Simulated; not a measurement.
The gradient vanishes at this geometry of CH5AlO (drawn as C[O][AlH2]).

```xyz
8

C     -1.3603    -0.0031     0.1035
O      0.0282    -0.0387    -0.0120
Al     1.6952     0.0022    -0.1292
H     -1.6670     0.2201     1.1402
H     -1.7965    -0.9769    -0.1767
H     -1.7947     0.7661    -0.5586
H      2.5508    -0.4139     1.1470
H      2.3444     0.4442    -1.5139
```
Charge 0, spin multiplicity 1.

Task: A frequency calculation with PBE/def2-TZVP, restricted follows. What does it show?

Result: First-order saddle, 136i cm⁻¹. Modes (cm⁻¹): 136i, 39, 100, 525, 585, 642, 778, 1148, 1151, 1259, 1442, 1445 (the lowest ones). The lowest imaginary mode moves mainly H6, H4, H8, H7, O2. Stepping along it and relaxing lowers the energy by 0.095 eV: the bonds are kept (that point against this one: sorted bond angles differing by up to 45°), and the point group is then Cs (minimum).
